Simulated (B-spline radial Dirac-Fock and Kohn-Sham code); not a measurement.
# Binding energies of Cm⁴⁸⁺ at several levels of theory

System: the Cm⁴⁸⁺ ion, configuration [Kr] 4d10 4f2.

The density-functional columns are spherical, spin-unpolarised Dirac-Kohn-Sham results without Breit or QED terms: −ε is minus the orbital energy of the initial state and ΔSCF the difference of two total energies. The reference in the last column comes from Dirac-Fock energy differences between relaxed states, corrected for Breit and QED terms. All numbers are from a radial finite-basis atomic code, in eV; a selection of levels is shown. The Kohn-Sham columns are given as differences from the reference. For the 1s level of heavy atoms much of the gap between ΔSCF and the reference is the Breit and QED part, -856.9 eV here; for other levels the error of the functional can be larger.

```
level  LDA −ε − DF  LDA ΔSCF − DF  Dirac-Fock
    K         +0.2         +858.3    130503.2
   L1       -213.9          -23.5     26800.7
   L2       -132.2         +110.0     25921.3
   L3       -184.4           +5.1     21238.7
   M1       -139.7          -64.4      8573.0
   M2       -112.2          -31.9      8179.1
   M3       -112.6          -41.9      7061.1
   M4        -86.7           -4.9      6456.7
   M5        -90.0          -11.2      6237.9
   N1        -74.0          -34.3      3699.5
   N2        -59.7          -19.4      3518.7
   N3        -60.5          -23.6      3173.4
   N4        -37.7           +0.4      2890.3
   N5        -38.7           -1.5      2823.8
 N6,7        -37.4           +3.3      2494.4
```

Values without a named source are computed, but for edge energies of neutral atoms, which are taken from tables.
